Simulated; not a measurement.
Input and output for Y2O3⁻.

```yaml
crystal:
  periodic: [false, false, false]
  atoms:
    - {symbol: Y, position_ang: [-1.261319, -0.004061, 0.571962]}
    - {symbol: Y, position_ang: [1.261308, 0.004094, -0.571945]}
    - {symbol: O, position_ang: [-0.645968, -0.116267, -1.425475]}
    - {symbol: O, position_ang: [0.277842, 1.413420, 0.622675]}
    - {symbol: O, position_ang: [0.368126, -1.297186, 0.802783]}
basis:
  gaussian: {orbitals: def2-SVPD}
total_charge: -1
magnetization: {spin_polarized: true, initial_magnetization: 1}
hamiltonian: {xc: {name: HF}}
correlation: {active_space: {window: {electrons: 6, orbitals: 2}}}
scf: {omitted_lower_state_checks: [starts]}
output: {forces: true}
```

```sh
$ dft run in.yaml --threads 4 --pin off --events-out ev --progress --plain --max-ram 4787MiB
```

Output, abridged:

```
Error: invalid value for `correlation.active_space`: it starts from restricted Hartree–Fock orbitals; set hamiltonian.xc: hf without magnetization.spin_polarized
```

In the def2 sets Y takes a core potential; there is no spin–orbit coupling.

Time and hardware: the run behind this (5 atoms in its input) lasted 0.05 s of wall time on 4 threads of Intel Xeon at 2.5 GHz. The host was shared, and the program was a development build.
